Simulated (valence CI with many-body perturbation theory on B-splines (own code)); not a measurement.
**Cn⁷²⁺: input, log and results**

Calculated by relativistic CI+MBPT: four valence electrons over a frozen Dirac-Fock core [Kr], radial functions for each j: 6 s, 6 p, 5 d, 5 f, 1 g, with the one-electron correlation potential Σ1 (screened to all orders), the two-electron term Σ2; selected single and double excitations, second order for the rest, scaled by the run's own slope (own B-spline code, finite nucleus).

Command, and the settings that its task file holds:

```sh
python run_cv.py task.json out
```

```
atom Cn  Z=112  mass_number=285  rms_radius_fm=6.0716
core [Kr]
valence 4d4
avg = 1
basis = S
breit = 0
cap = 10000
capref = 1200
cscale = 1
de = 0.0
dress = 0
eps = 2e-08
extrap = 1
h = 0.27
hh = 1
l2 = 3
lcore = 6
maxit = 60
n2 = 5
natural = 1
nlev = 20
nno = [3, 3, 3, 3, 1]
nroot = 26
nsp = [3, 3, 2, 2, 0]
pt2 = 1
qed = 0
rpa = 1
s1 = 1
s2 = 1
s3 = 0
screen = 1
tol = 2e-05
whole = 1
```

It took 34 s on 1 thread of Arm Neoverse V2, with other jobs on the host.

Log. The first blocks belong to the next ion, which gives the ionisation energy. Fields: 2J, parity (1 odd), roots, reference size, generating configurations, candidates as configurations/state functions, variational space P, stored matrix elements, Davidson steps; e2 is the range of second-order energies in hartree. The first line gives the box (bohr), its intervals, the orbitals and the steps of their self-consistent field. Window is the range of levels sought, series limit the energy at which the first omitted orbital would enter, core excitation an estimate of the first excitation out of the core, left out the lowest levels not solved, and shifts from estimates the range by which levels moved from their first estimate, all in cm⁻¹.

```
rmax 2.0 intervals 55 orbitals 40 references ['4d4', '4d3 4f', '4d2 4f2', '4d 4f3', '4d3 5s'] scf 3 t 0.9
2J=3 par=0 roots 2 ref 43 generators 2 cand 790/1906 P 432/999 nnz 0 it 0
2J=3 par=0 roots 2 ref 43 generators 5 cand 1031/2559 P 664/1636 nnz 0 it 4
   second order: generators 10 cand 1456/3439 e2 -0.00001 -0.00000
reference levels 697, estimated 19, window 2039424 1/cm; series limit 21095226, core excitation 2549280
2J=0 par=0 roots 2 ref 26 generators 3 cand 1202/2288 P 839/1498 nnz 0 it 4
2J=0 par=0 roots 2 ref 26 generators 7 cand 2753/6388 P 1056/2020 nnz 0 it 4
   second order: generators 8 cand 2536/5866 e2 -0.00001 -0.00000
2J=2 par=0 roots 2 ref 44 generators 3 cand 653/2879 P 770/3537 nnz 3.2e+06 it 3
2J=2 par=0 roots 2 ref 44 generators 7 cand 2905/17961 P 1000/4820 nnz 5e+06 it 5
   second order: generators 8 cand 2675/16678 e2 -0.00002 -0.00001
2J=8 par=0 roots 2 ref 85 generators 2 cand 794/4998 P 572/3617 nnz 3.5e+06 it 4
2J=8 par=0 roots 2 ref 85 generators 6 cand 2743/28483 P 997/6501 nnz 9.7e+06 it 5
   second order: generators 10 cand 2685/28462 e2 -0.00002 -0.00002
2J=4 par=0 roots 2 ref 78 generators 2 cand 821/5192 P 591/3603 nnz 3.3e+06 it 4
2J=4 par=0 roots 2 ref 78 generators 7 cand 3142/28018 P 1020/6633 nnz 9.3e+06 it 5
   second order: generators 10 cand 2713/24988 e2 -0.00002 -0.00002
2J=6 par=0 roots 2 ref 77 generators 3 cand 836/5682 P 510/3604 nnz 3.7e+06 it 4
2J=6 par=0 roots 2 ref 77 generators 6 cand 2813/29411 P 946/6922 nnz 1.1e+07 it 5
   second order: generators 9 cand 2731/28777 e2 -0.00003 -0.00002
left out: unestimated 3844348, estimated 2591326, shifts from estimates 0 to 10
operators 2.6
```

The Davidson iterations converged.

The last digits are not significant, and no measured levels were compared; by estimate large intervals hold to a few tenths of a per cent, small ones and those within an open d or f shell to about a per cent. The list stops below the first excitations out of the core. Only levels of the ground parity were solved; by the run's estimate the other parity begins above the list, which can be wrong where configurations are misplaced. The start configuration was taken from a lighter ion of the sequence.

```
Valence energy                            : -844.9934 hartree
Ionisation energy                         : 5596.2 eV
Reference configurations for the orbitals : 4d4, 4d3 4f, 4d2 4f2, 4d 4f3, 4d3 5s
Radial orbitals                           : 40
Box radius                                : 2.046 bohr
Largest variational space                 : 6922
Lowest levels                             : (4d3/2^4) J=0 0.00, (4d3/2^3 4d5/2) J=1 153.91, (4d3/2^3 4d5/2) J=4 163.45, (4d3/2^3 4d5/2) J=2 165.97, (4d3/2^3 4d5/2) J=3 167.97 eV
```

Levels are named by their leading jj configuration (3d3/2^4 stands for four electrons in 3d with j = 3/2), which in mixed levels can hold well under half, so a name can repeat and another be missing.
